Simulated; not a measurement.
Species: Bi19+. Configuration: [Kr] 4d10 4f13 5s2 5p2 6s1 (not the ground configuration). Calculated with a radial shooting solver on a logarithmic mesh with Libxc functionals: Dirac Kohn-Sham, PW91, spin-unpolarised, spherical densities, finite nucleus; open shells are shared between the two j in proportion to 2j + 1; Fermi nuclear charge, rms radius 5.5211 fm.

Unscreened Slater integrals over Kohn-Sham orbitals (eV). Large and small components are both included. Empty in this configuration: 5d3/2.

F0(6s1/2,6s1/2): 18.446
F0(6s1/2,5p3/2): 21.460
G1(6s1/2,5p3/2): 2.3760
F0(6s1/2,5p1/2): 21.789
G1(6s1/2,5p1/2): 2.1591
F0(6s1/2,5s1/2): 21.946
G0(6s1/2,5s1/2): 1.5373
F0(6s1/2,5d3/2): 21.086
G2(6s1/2,5d3/2): 3.3630
F0(5p3/2,5p3/2): 29.027
F2(5p3/2,5p3/2): 15.723
F0(5p3/2,5p1/2): 29.954
G2(5p3/2,5p1/2): 15.721
F0(5p3/2,5s1/2): 30.397
G1(5p3/2,5s1/2): 20.102
F0(5p3/2,5d3/2): 27.946
F2(5p3/2,5d3/2): 14.924
G1(5p3/2,5d3/2): 18.893
G3(5p3/2,5d3/2): 12.067
F0(5p1/2,5p1/2): 31.036
F0(5p1/2,5s1/2): 31.550
G1(5p1/2,5s1/2): 21.898
F0(5p1/2,5d3/2): 28.739
G1(5p1/2,5d3/2): 18.357
F0(5s1/2,5s1/2): 32.101
F0(5s1/2,5d3/2): 29.116
G2(5s1/2,5d3/2): 13.944
F0(5d3/2,5d3/2): 27.013
F2(5d3/2,5d3/2): 14.421

Timing: the run behind this took 0.23 s on one thread (processor not recorded).
